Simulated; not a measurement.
Results of a calculation; reference values are marked as such.
Dispersion coefficients C6 (hartree bohr^6) between ground-configuration atoms and ions, from the Casimir-Polder integral (3/pi) of alpha_A(iw) alpha_B(iw). Code: a radial shooting solver on a logarithmic mesh with Libxc functionals. Model: scalar-relativistic Kohn-Sham, LDA (Slater exchange, VWN5 correlation), spin-polarised, spherical densities, finite nucleus; open shells are filled with parallel spins first (spin-orbit coupling, left out, can overturn this in heavy ions); Fermi nuclear charge, rms radius of each element as measured or else 0.836 A^(1/3) + 0.57 fm. Response by self-consistent Sternheimer equations with the Hartree and adiabatic LDA kernel, the relativistic mass of each level held fixed and spin-orbit coupling left out. For heavy and open-shell atoms this level of theory can miss by tens of per cent.

\begin{tabular}{lrrrrrr}
C6 & Kr+ & Ag+ & Rn+ & Ca & At & C \\ \hline
Kr+ & 67.46 &  &  &  &  &  \\
Ag+ & 65.66 & 64.53 &  &  &  &  \\
Rn+ & 124.0 & 120.5 & 229.5 &  &  &  \\
Ca & 262.6 & 253.7 & 515.1 & 1953 &  &  \\
At & 180.1 & 174.1 & 338.1 & 857.6 & 513.2 &  \\
C & 58.20 & 56.02 & 109.3 & 278.4 & 166.4 & 54.08 \\
\end{tabular}

Static polarisabilities (bohr^3): Kr+ ([Ar] 3d10 4s2 4p5) 10.92, Ag+ ([Kr] 4d10) 10.73, Rn+ ([Hg] 6p5) 22.44, Ca ([Ar] 4s2) 146.5, At ([Hg] 6p5) 41.42, C ([He] 2s2 2p2) 13.37. The combination rule 2 Ca Cb / ((alpha_b/alpha_a) Ca + (alpha_a/alpha_b) Cb) gives 121.1 for Rn+-Ag+, against 120.5 from the integral.

Time and hardware: 6 timed runs behind this needed 0.31 to 6 s of wall time each (median 2.3 s), on one thread (processor not recorded).
